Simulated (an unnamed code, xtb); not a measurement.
## Two isomers of C4H6OSSe

Structure X: `CS[C@@H]1[Se]CC1=O`, a singlet. Structure Y: `C[Se]C(=S)CC=O`, a singlet. Both are isolated molecules in the gas phase, relaxed with B3LYP-D3(BJ)/def2-SVP; each stands in its lowest conformer found.

X (Å):

```xyz
13

C     2.9450    0.6231   -0.4822
C     0.9534   -1.1279    0.3328
C    -1.0553   -0.4687   -0.8085
C    -0.0742    0.0145    0.2550
O    -0.0046    1.1002    0.7579
S     2.6596   -0.7515    0.6757
Se    0.3122   -1.7312   -1.5195
H     2.3918    1.5186   -0.1689
H     4.0243    0.8268   -0.4631
H     2.6457    0.3247   -1.4981
H     0.6476   -1.9011    1.0537
H    -1.3874    0.3258   -1.4902
H    -1.9202   -1.0062   -0.3915
```

Y (Å):

```csv
atom,x (Å),y (Å),z (Å)
C,-2.1404,-0.9467,-1.4308
C,0.2475,0.6837,-0.9785
C,1.3405,1.2483,-0.1047
C,1.0960,2.7249,0.2216
O,1.2594,3.1983,1.3119
S,0.0136,1.1761,-2.5223
Se,-0.8395,-0.5516,-0.0356
H,-2.8350,-1.6884,-1.0139
H,-2.6679,-0.0250,-1.7072
H,-1.6175,-1.3474,-2.3086
H,2.2880,1.2112,-0.6705
H,1.4734,0.7069,0.8442
H,0.7594,3.3316,-0.6569
```

Estimate E(Y) − E(X) at the level CCSD(T)/def2-SVP + ΔMP2/def2-TZVPP.

Not settled: CCSD(T)/def2-SVP + ΔMP2/def2-TZVPP gives E(Y) − E(X) = +1.34 kcal/mol, but this leans on the basis-set step: CCSD(T) alone gives −1.91 kcal/mol.

Level by level:

```csv
level,geometry,E(Y) − E(X) (kcal/mol),departure from the last row (kcal/mol),"job, with rough time for the two"
GFN2-xTB,GFN2-xTB,+7.15,+5.81,optimisation
HF/STO-3G,GFN2-xTB,+28.62,+27.28,"single point, 0.52 s"
r2SCAN-D4/def2-SVP,GFN2-xTB,−0.59,−1.93,"single point, 3.8 s"
B3LYP-D3(BJ)/def2-SVP,B3LYP-D3(BJ)/def2-SVP,−1.57,−2.91,"optimisation, 58 s"
HF/def2-SVP,B3LYP-D3(BJ)/def2-SVP,−1.68,−3.02,part of the CCSD(T) run
MP2/def2-SVP,B3LYP-D3(BJ)/def2-SVP,−1.80,−3.14,part of the CCSD(T) run
CCSD(T)/def2-SVP,B3LYP-D3(BJ)/def2-SVP,−1.91,−3.25,single point
CCSD(T)/def2-SVP + ΔMP2/def2-TZVPP,B3LYP-D3(BJ)/def2-SVP,+1.34,,"single point, 95 s"
```

As drawn, Y has 1 C=S in place of 2 C–S. Structure X has a 4-membered ring, Y no ring.

r2SCAN-D4/def2-SVP, B3LYP-D3(BJ)/def2-SVP, HF/def2-SVP, MP2/def2-SVP, CCSD(T)/def2-SVP put the two in the other order. The largest departure from CCSD(T)/def2-SVP + ΔMP2/def2-TZVPP is that of HF/STO-3G, 27.28 kcal/mol. The last row adds to CCSD(T) the change of the MP2 difference between the two basis sets, here +3.25 kcal/mol, a large step that makes the value less sure.

With thermal terms from frequencies at re-optimised GFN2-xTB minima (ideal gas, soft modes damped towards free rotors, one conformer each, 298.15 K, 1 atm): the zero-point term adds −0.64 kcal/mol; ΔH is +1.21 and ΔG −0.22 kcal/mol.

The correlated steps freeze 19 core orbitals; the filled d shell of Se is correlated, in a basis made for valence electrons. Mirror images aren't counted in ΔG. Codes used: unnamed code, xtb 6.7.1; the last row on 4 threads of Arm Neoverse V2 on a shared host.
